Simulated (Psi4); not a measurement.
Here is a job for Psi4.
```
memory 2 GB

molecule mol {
0 2
O    -1.033001   -0.394127   -0.001684
C    -0.027094    0.410480   -0.012843
O     1.156494    0.255967    0.007521
H    -0.825381   -1.357600    0.030367
}

set {
  basis 6-31g**
  reference uks
}

energy('blyp')
print_variables()
```

What does this run give for the total energy, dipole moment, nuclear repulsion energy, number of basis functions?


| Quantity | Value |
|---|---|
| total energy | -189.0636 Eh |
| dipole moment | 2.25 D |
| nuclear repulsion energy | 63.4092 Eh |
| number of basis functions | 50 |

These values belong to the state on which the SCF converged, which isn't shown to be the lowest.
